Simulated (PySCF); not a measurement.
## Two-component Hartree-Fock for Pa⁷⁸⁺ (protactinium, charge +78)

Start: [Ne] 3s2 3p1; 3p1/2 filled at m_j = +1/2. Calculated with PySCF 2.14 in an uncontracted even-tempered set (17 s from 31 bohr⁻², ratio 2.4; 15 p from 41 bohr⁻², ratio 2.4; 4 d from 130 bohr⁻², ratio 2.6; 4 f from 200 bohr⁻², ratio 2.6): generalised Hartree-Fock with the X2C-1e Hamiltonian and a Gaussian nucleus; one run each with spin-orbit coupling (SO) switched off, then screened by Boettger's factors.

```
spinor shell  electrons  ε, spin-free (eV)  ε, screened SO (eV)  weight of nominal j (screened SO)  rms radius, screened SO (bohr)
       1s1/2          2          -120887.4            -120808.8                              1.000                          0.0155
       2s1/2          2           -28461.8             -28434.4                              1.000                          0.0620
       2p1/2          2           -24997.2             -27735.1                              1.000                          0.0519
       2p3/2          4           -24997.2             -24005.3                              1.000                          0.0610
       3s1/2          2           -11521.0             -11512.1                              1.000                           0.150
       3p1/2          1           -10561.5             -11300.7                              1.000                           0.141
```

```
   quantity     spin-free   screened SO
E (hartree)  -18888.65911  -18976.41609
        M_J           1/2           1/2
       ⟨J²⟩         1.099         0.750
       ⟨L²⟩         2.001         2.069
       ⟨S²⟩         0.750         0.818
```

Each row is a mean over spinors that exchange with the open shell spreads, by up to 31.080 eV (2p1/2).

Breit and QED terms are absent; they matter most for the inner s and p1/2 levels.

Densities and radii are taken from the X2C orbitals without a picture-change correction, which distorts them close to the nucleus.

Without spin-orbit coupling the j labels of p, d and f shells carry no meaning; the spin-free column gives the mean over the occupied spinors of each nl shell, and its ⟨J²⟩ belongs to a mixture of degenerate components.
